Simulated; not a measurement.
Species: At2+. Configuration: [Hg] 6p2 7p1 (not the ground configuration). All-electron calculation, scalar-relativistic Kohn-Sham, SCAN, spin-polarised, spherical densities, finite nucleus; open shells are filled with parallel spins first (spin-orbit coupling, left out, can overturn this in heavy ions); meta-GGA in the generalised Kohn-Sham scheme; Fermi nuclear charge, rms radius 5.5391 fm. Program: a radial shooting solver on a logarithmic mesh with Libxc functionals.

Unscreened Slater integrals over Kohn-Sham orbitals (cm^-1). They are taken over the spin-up orbitals.

F0(7p,7p): 38004
F2(7p,7p): 21505
F0(7p,6p): 46617
F2(7p,6p): 13385
G0(7p,6p): 2476.1
G2(7p,6p): 3539.2
F0(7p,6s): 47641
G1(7p,6s): 4502.1
F0(7p,5d): 49472
F2(7p,5d): 6819.0
G1(7p,5d): 1673.5
G3(7p,5d): 1645.8
F0(6p,6p): 87294
F2(6p,6p): 48152
F0(6p,6s): 94722
G1(6p,6s): 60381
F0(6p,5d): 106100
F2(6p,5d): 35456
G1(6p,5d): 12654
G3(6p,5d): 11319
F0(6s,6s): 105540
F0(6s,5d): 124210
G2(6s,5d): 24240
F0(5d,5d): 177070
F2(5d,5d): 93258
F4(5d,5d): 62765

Derived for the open shells (J is the average intra-shell exchange parameter used in DFT+U). 6p: J = F2/5 = 9630 cm^-1. 7p: J = F2/5 = 4301 cm^-1.

Timing: the calculation behind this took 0.44 s of wall time on one thread (processor not recorded).
